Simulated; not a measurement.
## Nudged elastic band run: CH$_{3}$BFI

input.yaml

```yaml
crystal:
  periodic: [false, false, false]
  atoms:
    - { symbol: C, position_ang: [0.055827, 0.758539, -0.018318] }
    - { symbol: B, position_ang: [0.083767, -0.794399, 0.111371] }
    - { symbol: F, position_ang: [0.921891, -1.38861, 0.940137] }
    - { symbol: I, position_ang: [-1.222363, -2.098033, -1.019462] }
    - { symbol: H, position_ang: [-0.648997, 1.139812, -0.767271] }
    - { symbol: H, position_ang: [-0.200217, 1.192709, 0.965547] }
    - { symbol: H, position_ang: [1.071292, 1.121981, -0.257704] }
basis:
  gaussian: { orbitals: def2-SVP }
hamiltonian:
  xc: b3lyp
  dispersion: d4
neb:
  order_check: false
  images: 1
  f_tol: 0.05
  max_iterations: 60
  initial_path: idpp
  climbing: true
  final_atoms:
    - { symbol: C, position_ang: [0.0331845, 0.75768886, 0.04433775] }
    - { symbol: B, position_ang: [0.14604287, -0.79352575, -0.05971124] }
    - { symbol: F, position_ang: [1.32422706, -1.37956164, -0.16433604] }
    - { symbol: I, position_ang: [-1.57484679, -2.106428, -0.0533155] }
    - { symbol: H, position_ang: [0.46313181, 1.20761091, -0.8693163] }
    - { symbol: H, position_ang: [-0.98936334, 1.13251951, 0.17427879] }
    - { symbol: H, position_ang: [0.65882389, 1.11369511, 0.88236254] }
```

Launched with:

```bash
$ dft run input.yaml --threads 1 --pin off --max-ram 2048MiB --backend cpu --events-out ev --progress --plain --runs-dir out
```

Output, in part (warnings, iteration lines, the closing report on the highest movable image, with atoms numbered from 0):

```
NEB end point (image 0): max|allowed force component| = 1.522e-3 eV/Å (the criterion of neb.relax_end_points is 1.000e-2)
NEB end point (image 2): max|allowed force component| = 6.010e-3 eV/Å (the criterion of neb.relax_end_points is 1.000e-2)
NEB iter   1: max|band force component| = 9.943e-1 eV/Å  barrier→ = 0.0838 eV  barrier← = 0.0837 eV  Δτ_max = 0.1238 Å  (78 SCF iters)
NEB iter   2: max|band force component| = 4.311e-1 eV/Å  barrier→ = 0.0131 eV  barrier← = 0.0131 eV  CI = image 1  Δτ_max = 0.0294 Å  (29 SCF iters)
NEB iter   3: max|band force component| = 1.968e-1 eV/Å  barrier→ = 0.0013 eV  barrier← = 0.0013 eV  CI = image 1  Δτ_max = 0.0231 Å  (31 SCF iters)
NEB iter   4: max|band force component| = 2.442e-2 eV/Å  barrier→ = -0.0014 eV  barrier← = -0.0014 eV  CI = image 1  Δτ_max = 0.0000 Å  (59 SCF iters)
Total energy: -12582.06953000 eV, -462.3825267946 hartree
Atom 0 at     0.106249     0.754051    -0.066646 Å, force     0.002746    -0.024122    -0.001120 eV/Å
Atom 1 at     0.138306    -0.798568     0.073992 Å, force     0.014755    -0.009089     0.009706 eV/Å
Atom 2 at     1.262559    -1.469977     0.229547 Å, force    -0.013949     0.011740    -0.004826 eV/Å
Atom 3 at    -1.677342    -1.981234     0.027794 Å, force    -0.011994    -0.002925    -0.002367 eV/Å
Atom 4 at    -0.371287     1.042648    -1.018176 Å, force     0.009542     0.000729    -0.001103 eV/Å
Atom 5 at    -0.514651     1.197850     0.729817 Å, force     0.009236    -0.000746     0.002795 eV/Å
Atom 6 at     1.117365     1.187227    -0.022028 Å, force    -0.010335     0.024412    -0.003085 eV/Å
Dipole moment:     0.058213     0.355728    -0.027039 e Å
```

The run converged. The highest image is an end point: on this band no image between the ends rises above it. So few images can step over the top or miss a turn of the path.

Final band (atoms are numbered from 1 in the order of the input):

```tsv
image	path coordinate (Å)	energy (kcal/mol)	dihedral H6–C1–B2–I4 (°)
0	0.00	0.0	119
1	1.33	0.0	58
2	2.65	0.0	3
```

Run time: 25 s on 1 thread of Arm Neoverse V1, on a shared host, peak memory 0.17 GiB.
